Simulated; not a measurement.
Consider the formal exchange of groups at a B–C bond: `BCCO` + `CC1(F)C=C1` → `BC1(F)C=C1` + `CCCO`.

Computed with an electronic-structure code on PBE0-D4/def2-TZVP structures; ΔE is electronic, products minus reactants. CCSD(T)/CBS is the MP2 limit (def2-TZVPP, def2-QZVPP) plus CCSD(T) − MP2 in def2-TZVPP, frozen cores. One conformer a species, not always the lowest.

| species | HF/CBS(def2) energy (Eh) |
| --- | --- |
| `BCCO` | -179.41136 |
| `CC1(F)C=C1` | -253.84315 |
| `BC1(F)C=C1` | -240.04488 |
| `CCCO` | -193.20827 |

(1) Work out ΔE.

Largest T1 diagnostic among the species: 0.012.

## Answers

(1) ΔE = (-240.04488) + (-193.20827) − (-179.41136) − (-253.84315) = 0.00136 Eh = +3.6 kJ/mol. CCSD(T)/CBS gives +0.1 kJ/mol.

Leaving LDA and LC-ωPBE aside and taking each functional with its dispersion term where it has one, the values, not all of them listed here, spread over 6.7 kJ/mol, from BLYP-D4 to B97M-V. LDA lies +3.3 kJ/mol from PBE without D4. From BLYP to BHLYP (50 % exact exchange), in def2-TZVPP and without D4, ΔE moves by +4.9 kJ/mol.

Wall times of runs on species here (9 to 12 atoms): BLYP-D4/def2-TZVPP single point (4 runs), 1.4 to 2.9 s each; PBE0-D4/def2-TZVP vibrational analysis (4 runs), 74 s to 3.4 min each. They ran on 2 threads of various Arm Neoverse and Intel Xeon processors (where recorded). Some hosts were shared, and the program was a development build.
